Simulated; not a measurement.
Calculated with an electronic-structure code (gas phase, PBE0-D4/def2-TZVP geometries, no zero-point term in ΔE). CCSD(T)/CBS adds triple-zeta CCSD(T) − MP2 to the extrapolated MP2 energy (def2 sets, frozen cores). Functionals use def2-TZVPP. Each species was taken in one conformer, which may not be the lowest.

Reaction (formal exchange of groups at a C–C bond): `O=C(O)c1ccco1` + `CC(C)C` → `CC(C)CC(=O)O` + furan

Is it downhill or uphill in electronic energy at CCSD(T)/CBS, and by how much? (An estimate is asked.)

The program gave: Uphill: ΔE = +0.05 eV.

What do these levels give: PBE-D4, ωB97X-V, PBE, r2SCAN, PBE0, HF/def2-TZVPP, MP2/def2-TZVPP, SCS-MP2/def2-TZVPP, CCSD/def2-TZVPP, MP2/def2-QZVPP, SCS-MP2/def2-QZVPP, HF/CBS(def2)? (Best estimate.)

The program gave: PBE-D4 0.20, ωB97X-V 0.07, PBE 0.20, r2SCAN 0.20, PBE0 0.16, HF/def2-TZVPP 0.06, MP2/def2-TZVPP 0.11, SCS-MP2/def2-TZVPP 0.09, CCSD/def2-TZVPP 0.05, MP2/def2-QZVPP 0.09, SCS-MP2/def2-QZVPP 0.08, HF/CBS(def2) 0.06 eV.

Largest T1 diagnostic among the species: 0.016.

From PBE to PBE0 (25 % exact exchange), in def2-TZVPP and without D4, ΔE moves by −0.05 eV.

Wall times of runs on species here: PBE0-D4/def2-TZVP vibrational analysis (3 runs), 83 s to 4.6 min each. They ran on 2 to 4 threads of AMD EPYC 7R13 or Intel Xeon 6975P-C (where recorded), plus one NVIDIA H100 GPU for one of the runs. Some shared hosts and GPUs; development build.
